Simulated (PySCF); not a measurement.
**Ionisation energy of Lr¹⁰⁰⁺ by level of theory**

Lr¹⁰⁰⁺ [He] 2s1 [2s1/2^1, M_J = 1/2] → Lr¹⁰¹⁺ 1s2, as a difference of total energies. Calculation: PySCF 2.14, in an even-tempered Gaussian basis (15 s from 120 bohr⁻², ratio 2.4; 14 p from 150 bohr⁻², ratio 2.4; 5 d from 460 bohr⁻², ratio 2.6; 4 f from 690 bohr⁻², ratio 2.6); the two-component X2C-1e Hamiltonian. Correlated levels: nothing frozen; the 24 highest virtual spinors dropped. "Screened" scales the spin-orbit matrix elements by Boettger's factors to mimic the two-electron term; Breit and QED terms are absent.

```csv
method,ionisation energy (eV)
GHF (screened spin-orbit),43807.2
GMP2 (screened spin-orbit),43807.5
```

For this ion Breit and QED terms and the two-electron picture change, all absent here, outweigh the correlation shift from GHF to GMP2.

For comparison: 43759 ± 6 eV (theoretical estimate listed by NIST; NIST Atomic Spectra Database, ionization energies).
